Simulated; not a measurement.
Reactions of C6H10O, SMILES `CC(=O)C=C(C)C`.

Computed with an electronic-structure code on PBE0-D4/def2-TZVP structures; ΔE is electronic, products minus reactants. CCSD(T)/CBS adds triple-zeta CCSD(T) − MP2 to the extrapolated MP2 energy (def2 sets, frozen cores). This one scheme is used for every species. Functionals use def2-TZVPP. Each species was taken in one conformer, which may not be the lowest.

```
                                                           reaction  CCSD/CBS(def2) (kcal/mol)  B2PLYP (kcal/mol)  CCSD(T)/CBS(def2) (kcal/mol)
`CC(=O)C=C(C)C` + `OB(Cl)Cl` → `CC1=CC(C)=[O+][B-](Cl)(Cl)O1` + CH₄                      -15.7              -16.6                         -16.8
                        `CC(=O)C=C(C)C` + NH₃ → `CC(C)=CN` + `CC=O`                       12.8               12.2                          13.5
                          `CC(=O)C=C(C)C` + H₂ → `C=C(C)C` + `CC=O`                       -6.9               -6.0                          -5.0
                  `CC(=O)C=C(C)C` + CH₃NH₂ → `CNC(C)=O` + `C=C(C)C`                      -12.6              -13.2                         -12.2
```

Largest T1 diagnostic: 0.016, for `CC1=CC(C)=[O+][B-](Cl)(Cl)O1`.

Wall-clock times of runs on species here: PBE0-D4/def2-TZVP vibrational analysis (7 runs), 0.15 to 95 s each. They ran on 2 to 4 threads of AMD EPYC 7R13 or Arm Neoverse V1 (where recorded). Some shared hosts; development build.
